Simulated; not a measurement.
Two members of one family (Series BeMeX), computed with an electronic-structure code in the gas phase. The two geometries come from different levels. Binding counts from free atoms in the multiplicity of their measured ground term, without zero-point energy. A dash marks a value that wasn't run or was left out as unsound. The structures are stationary points that may keep the symmetry of their start. Remarks come from the PBE and PBE0 runs and from stability tests at other levels; not every state was tested. HOMO above LUMO (over both spins in singlets and doublets, within one spin in higher multiplets; at PBE or PBE0), or a gap under 0.15 eV within one spin, warns that the state may not be the lowest or that an electron is smeared out.

First: BeMe(OH) (singlet, charge 0, PBE-D4/def2-TZVP geometry).

| atom | x (Å) | y (Å) | z (Å) |
| --- | --- | --- | --- |
| Be1 | 0.176 | -0.137 | -0.602 |
| C2 | -0.145 | 0.346 | 0.985 |
| H3 | -1.222 | 0.321 | 1.215 |
| H4 | 0.196 | 1.378 | 1.167 |
| H5 | 0.359 | -0.296 | 1.724 |
| O6 | 0.512 | -0.485 | -1.944 |
| H7 | 0.125 | -1.127 | -2.546 |

```tsv
level	HOMO (eV)	LUMO (eV)	gap (eV)	vertical IE (eV)	binding per atom (eV)
PBE-D4/def2-SVP	-6.98	-0.36	6.62	–	3.87
PBE-D4/def2-TZVP	-7.09	-0.76	6.34	10.77	3.86
revPBE-D4/def2-TZVP	-7.04	-0.77	6.28	–	3.77
PBE0-D4/def2-TZVP	-8.48	-0.14	8.34	11.08	3.79
ωB97M-V/def2-TZVP	-10.82	0.63	11.45	–	3.81
```

Remarks: gap within one spin near zero at PBE or PBE0 (+1 doublet).

Second: BeMe(CN) (singlet, charge 0, r2SCAN-D4/def2-TZVP geometry).

```xyz
7

Be    0.4066    0.2530    0.0771
C    -0.9826   -0.6210   -0.1918
H    -0.8270   -1.4412   -0.9006
H    -1.7860    0.0010   -0.6014
H    -1.3711   -1.0706    0.7289
C     1.7966    1.1355    0.3510
N     2.7635    1.7434    0.5367
```

Question: What does the change do? Estimate second minus first.

Answer: 
```
              level  Δ HOMO (eV)  Δ LUMO (eV)  Δ gap (eV)  Δ vertical IE (eV)  Δ binding per atom (eV)
    PBE-D4/def2-SVP        -0.83        -1.88       -1.05                   –                     0.48
   PBE-D4/def2-TZVP        -0.80        -1.57       -0.77                0.50                     0.47
revPBE-D4/def2-TZVP        -0.80        -1.45       -0.65                   –                     0.45
  PBE0-D4/def2-TZVP        -0.85        -1.29       -0.44                0.68                     0.43
  ωB97M-V/def2-TZVP        -0.87        -0.21        0.66                   –                     0.41
```

Wall-clock times with 7 atoms in the input: PBE-D4/def2-SVP single point (2 runs), 0.4 to 0.45 s each; revPBE-D4/def2-TZVP single point (2 runs), 0.6 to 0.7 s each; PBE-D4/def2-TZVP single point (6 runs), 0.6 to 4.1 s each; wB97M-V/def2-TZVP single point (2 runs), 2.4 to 2.9 s each; r2SCAN-D4/def2-TZVP relaxation, 2.9 s; PBE0-D4/def2-TZVP single point (6 runs), 0.7 to 10 s each; PBE-D4/def2-TZVP relaxation, 9 s. They ran on 4 threads of Arm Neoverse N1 or Arm Neoverse V1. Launch command: `dft run in.yaml --threads 4 --pin off --events-out ev --progress --plain --max-ram 3916MiB`. The times give a sense of scale, and aren't a controlled comparison. The hosts were shared with other jobs. The program was a development build.
